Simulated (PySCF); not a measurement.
**What binds to silicon tetrafluoride, and how strongly**

Gas-phase complexes of silicon tetrafluoride, each in one structure from a short search with a few starts, optimised by PBE0-D3(BJ)/def2-SVPD; other ways of binding may lie lower. Energies in kcal/mol, wB97M-D3(BJ)/def2-SVPD, counterpoise-corrected (PySCF): interaction is complex less parts frozen as they stand in it, binding adds what it costs to deform them. Contacts are written partner···silicon tetrafluoride; electrostatic, Pauli and orbital are terms of the uncorrected same energy, whose rest is dispersion or correlation.

1 other partner is left out, for which the search missed the form known or expected to bind best.

Frequency runs check only 3 of the 7 structures; these show no clear imaginary mode. 2 further partners within 0.25 kcal/mol of a listed one are not ranked.

Q: Order these partners of silicon tetrafluoride by binding energy, strongest first: dimethyl ether, ammonia, methylamine, ethylene, acetonitrile, carbon monoxide, dinitrogen.

A: methylamine (-18.4), ammonia (-14.7), dimethyl ether (-8.0), acetonitrile (-3.4), ethylene (-2.4), carbon monoxide (-1.6), dinitrogen (-1.3).
```csv
partner,contact,distance (Å),binding,interaction,electrostatic,Pauli,orbital
methylamine,N···Si,2.01,-18.4,-42.4,-96.3,112.3,-58.8
ammonia,N···Si,2.02,-14.7,-36.5,-88.6,105.0,-53.9
dimethyl ether,O···Si,2.10,-8.0,-24.0,-53.0,63.7,-34.9
acetonitrile,N···Si,2.15,-3.4,-18.1,-48.6,62.4,-33.7
ethylene,C···Si,3.49,-2.4,-2.6,-3.8,3.8,-2.0
carbon monoxide,C···Si,3.27,-1.6,-1.7,-3.7,3.9,-1.8
dinitrogen,N···Si,3.25,-1.3,-1.3,-2.0,2.0,-1.9
```

Run times: 12 timed runs behind this (inputs of 7 to 14 atoms) took 14 s to 12 min of wall time each (median 50 s), on one thread of various AMD EPYC, Arm Neoverse and Intel Xeon processors. The hosts were shared with other jobs, which can slow a run.
